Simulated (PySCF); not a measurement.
Molecule: SMILES OCc1ccco1, C$_{5}$H$_{6}$O$_{2}$.

Atom-mapped SMILES (the numbers label the heavy atoms): `[OH:1][CH2:2][c:3]1[cH:4][cH:5][cH:6][o:7]1`. Hydrogens are named by the atom that carries them.

Geometry PBE0-D3(BJ)/def2-SVP throughout; GIAO in PySCF, gas phase, one conformer, non-relativistic; equivalent atoms averaged; basis pcSseg-1.

Question: How do the absolute shieldings σ depend on the functional? (a selection of nuclei; ppm; last column core-seconds on shared hosts with different chips, so compare them loosely; the GGAs took longer than the global hybrids here, which isn't the general rule, and the cause wasn't traced)

Answer: 
```csv
functional,kind,O7,O1,C6,C4,H(C6),H(C5),H(C4),H(C2),H(O1),core-s
BP86,GGA,27.0,286.4,36.6,69.5,24.00,24.90,25.03,26.59,31.11,21
KT2,GGA,39.1,282.6,46.5,80.3,23.87,24.88,25.00,26.53,31.05,20
B97-D,GGA,34.9,284.3,40.0,72.4,24.18,25.12,25.24,26.77,31.13,19
B3LYP,global hybrid,28.8,290.1,32.6,66.6,24.09,25.01,25.13,26.83,30.98,14
PBE0,global hybrid,33.1,296.0,38.3,71.9,23.89,24.79,24.91,26.74,30.84,10
B97-2,global hybrid,37.4,293.1,40.7,73.8,24.04,24.96,25.07,26.87,30.93,13
BHandHLYP,global hybrid,39.9,300.3,34.6,69.8,24.04,24.97,25.08,27.03,30.70,13
CAM-B3LYP,range-separated hybrid,34.8,299.0,32.4,67.4,23.99,24.87,24.99,26.81,30.81,17
```

Question: Which nucleus among those listed moves most, in ppm?

Answer: O1 (alcohol oxygen): from 282.6 ppm with KT2 to 300.3 ppm with BHandHLYP. The smallest spread is 0.31 ppm, at H(C6). Proton shifts span only some 12 ppm, so a few tenths of a ppm matter as much there as several ppm in carbon.
